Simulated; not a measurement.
`CCCBN` + `CCSS` → `CCSSCC` + `CBN`  (substitution at a C–C bond)

Isolated molecules relaxed with PBE0-D4/def2-TZVP; ΔE leaves out vibrations. CCSD(T)/CBS adds triple-zeta CCSD(T) − MP2 to the extrapolated MP2 energy (def2 sets, frozen cores). DFT in def2-TZVPP. One conformer a species, not always the lowest.

Task: Is it downhill or uphill in electronic energy at CCSD(T)/CBS, and by how much? (Best estimate.)

Result: Computed: Downhill: ΔE = -0.23 eV.

Task: What do these levels give: r2SCAN, PBE0, CCSD/def2-TZVPP, MP2/def2-QZVPP, MP2/CBS(def2), CCSD/CBS(def2)? (Estimate.)

Result: the program gave: r2SCAN -0.27, PBE0 -0.23, CCSD/def2-TZVPP -0.17, MP2/def2-QZVPP -0.28, MP2/CBS(def2) -0.29, CCSD/CBS(def2) -0.20 eV.

Largest T1 diagnostic among the species: 0.011.

From PBE to PBE0 (25 % exact exchange), in def2-TZVPP and without D4, ΔE moves by +0.03 eV. In def2-TZVPP, CCSD(T) changes the Hartree–Fock value by −0.06 eV (the triples alone add −0.03 eV) and MP2 changes it by −0.12 eV.

Wall-clock times of runs on species here: PBE0-D4/def2-TZVP vibrational analysis (3 runs), 65 s to 3.1 min each. They ran on 2 threads of AMD EPYC 7R13 or Arm Neoverse V1 (where recorded), plus one NVIDIA H100 GPU for one of the runs. Some shared hosts and GPUs; development build.
